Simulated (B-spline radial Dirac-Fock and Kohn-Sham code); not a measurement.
## How the binding energies of Rf⁶⁶⁺ add up

System: the Rf⁶⁶⁺ ion, configuration 1s2 2s2 2p6 3s2 3p6 3d10 4s2 4p6 4d2 (predicted ground configuration); nuclear rms radius 5.9532 fm (A = 267).

Level of theory: relaxed Dirac-Fock hole states (ΔSCF) with Breit and QED corrections and a finite nucleus; a radial B-spline solver. The model has no electron correlation. Energies are counted from the vacuum level.

All terms are in eV, carry their sign (relaxation lowers the binding energy) and add up to the binding energy; ⟨r⟩ is the mean radius of the orbital in the initial state.

| subshell | −ε (Koopmans) | relaxation | Breit | QED | binding energy | ⟨r⟩ (bohr) |
| --- | --- | --- | --- | --- | --- | --- |
| K | 162191.7 | -74.85 | -748.90 | -399.91 | 160968.0 | 0.011 |
| L1 | 35325.9 | -29.12 | -101.78 | -72.26 | 35122.7 | 0.046 |
| L2 | 34340.4 | -35.59 | -166.58 | -10.85 | 34127.4 | 0.037 |
| L3 | 27130.7 | -27.13 | -79.73 | -10.53 | 27013.3 | 0.049 |
| M1 | 12221.6 | -7.16 | -23.24 | -17.27 | 12174.0 | 0.120 |
| M2 | 11779.8 | -8.40 | -37.35 | -3.17 | 11730.9 | 0.112 |
| M3 | 9997.0 | -6.08 | -17.41 | -3.19 | 9970.3 | 0.132 |
| M4 | 9338.3 | -8.30 | -16.07 | 0.97 | 9314.9 | 0.113 |
| M5 | 9005.9 | -7.44 | -11.02 | 0.21 | 8987.6 | 0.118 |
| N1 | 5775.1 | -1.04 | -7.82 | -5.73 | 5760.5 | 0.242 |
| N2 | 5562.0 | -1.23 | -12.15 | -1.01 | 5547.6 | 0.237 |
| N3 | 4959.3 | -0.89 | -5.60 | -1.10 | 4951.7 | 0.266 |
| N4,5 | 4608.2 | -0.98 | -3.89 | 0.13 | 4603.5 | 0.260 |

For the deepest level, K (1s), the Breit terms make up -0.465 % of the binding energy, QED -0.248 % and orbital relaxation -0.047 %.

Spin-orbit splittings: 2p 7114.1 eV, 3p 1760.6 eV, 3d 327.2 eV, 4p 595.9 eV.

Going to the tabulated ground configuration of the next ion removes an electron from N4,5 (4d), computed at 4603.5 eV. NIST lists 4670 ± 40 eV as the ionisation energy of this species (theoretical), +66.51 eV from the computed value. Where a p, d or f shell is open in either ion the computed value averages over both j values and all terms, while the table refers to the lowest levels; that difference holds spin-orbit splitting (largest in heavy or highly charged ions), term energies where several electrons share open shells, and correlation, and it can reach 10 % or more.
